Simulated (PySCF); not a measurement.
Molecule: 3-Fluoropyridine, C5H4FN.

Atom-mapped SMILES (the numbers label the heavy atoms): `[F:1][c:2]1[cH:3][cH:4][cH:5][n:6][cH:7]1` (H(Xn): hydrogen on atom n).

Spin–spin couplings on one PBE0-D3(BJ)/def2-SVP geometry, PySCF 2.14, gas phase, non-relativistic, equivalent pairs averaged (spin–dipole term only in couplings to heteroatoms); isotopes $^{19}$F, $^{13}$C, $^{1}$H; functional B3LYP.

How do the couplings (Hz) change with the basis set? Times are CPU seconds on shared hosts with different chips, so compare them loosely. Far from the basis limit: pcJ-0, 6-31G*, def2-TZVP, cc-pVTZ.

Results:


```
basis set  functions  $^{1}J$(F1,C2)  $^{1}J$(C7,H(C7))  $^{1}J$(C5,H(C5))  $^{1}J$(C4,H(C4))  $^{1}J$(C3,H(C3))  $^{1}J$(C2,C3)  $^{1}J$(C2,C7)  core-s
    pcJ-0        103          -402.3              172.7              170.8              155.9              155.9            56.1            51.5     8.7
   6-31G*        106          -198.8              186.2              181.7              161.5              165.9            91.5            86.8      10
    pcJ-1        229          -328.6              191.1              189.6              171.8              171.1            73.1            72.4      50
def2-TZVP        241          -358.2              181.7              180.6              163.3              162.1            73.3            73.0      33
  cc-pVTZ        266          -322.9              172.0              170.8              154.6              154.1            77.3            78.2      40
```

The Fermi-contact term samples the wavefunction at the nucleus, which is why sets with added tight s functions (names with J) are made for couplings.
